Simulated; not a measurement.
Two structures of CH8OSSi, singlet, reached by relaxing down either side of one saddle point (PBE0-D4/def2-TZVP). Energies are electronic, without zero-point energy. Basis: def2-TZVPP and def2-QZVPP; cores frozen in the correlated methods. Extrapolation: Hartree–Fock as exp(−7.88 √X), correlation as X^−2.97. First:

Si1  (-0.064, 0.533, -0.016)
H2  (0.880, -0.361, -0.745)
O3  (-1.586, 0.344, -0.620)
C4  (-2.250, -0.895, -0.592)
H5  (0.272, 1.957, -0.227)
H6  (-0.043, 0.171, 1.428)
H7  (3.671, 1.105, -0.008)
S8  (3.108, 1.073, 1.209)
H9  (-3.236, -0.769, -1.043)
H10  (-2.384, -1.258, 0.435)
H11  (-1.705, -1.658, -1.161)
H12  (3.336, -0.243, 1.340)
(Å)

Second:

```
12
angstrom
Si 0.0525 0.7376 1.2237
H 1.9241 -1.0865 -2.3499
O -0.2810 0.2612 -0.3093
C -1.4782 -0.3921 -0.6696
H -0.6881 1.9687 1.6001
H -0.3018 -0.3738 2.1468
H 1.5194 -0.6712 -1.8778
S 2.1000 1.2627 1.3754
H -2.3123 0.3152 -0.7253
H -1.7375 -1.1852 0.0417
H -1.3372 -0.8418 -1.6537
H 2.5403 0.0053 1.1979
```

Which bonds change from the first to the second?

CH₆OSi ([CH3][O][SiH3]) + H₂S → CH₆OSSi ([CH3][O][SiH2][SH]) + H₂; bonds formed: Si1–S8, H2–H7; bonds broken: Si1–H2, H7–S8.

Give the saddle point's structure and its height above each. (An estimate is asked for; the value comes from the calculation.)

Computed: 1.954 eV above the first and 2.376 eV above the second (CCSD(T) at an estimated basis limit (MP2 extrapolated from triple and quadruple zeta, plus CCSD(T) − MP2 in triple zeta)).
```
12
angstrom
Si 0.3123 0.6422 0.1193
H 1.3854 0.2688 -1.1330
O -0.7527 -0.1262 -0.8890
C -1.8729 -0.8651 -0.4671
H 0.2500 2.1033 -0.0675
H -0.1248 0.0746 1.4221
H 2.0212 0.4877 -0.4372
S 2.5665 0.9563 1.1199
H -2.7912 -0.3120 -0.6850
H -1.8432 -1.0727 0.6099
H -1.9010 -1.8153 -1.0060
H 2.7505 -0.3418 1.4137
```

T1 diagnostic: at most 0.013.

Labels in which every atom is bracketed show which atoms are joined, not bond orders.

For scale, one of the runs: CCSD(T)/def2-TZVPP, 258 basis functions (an equivalent command: `dft run in.yaml --threads 4`). Time: 57 s of wall clock on 4 CPU threads; the host was shared. Peak host memory: 5.7 GiB.
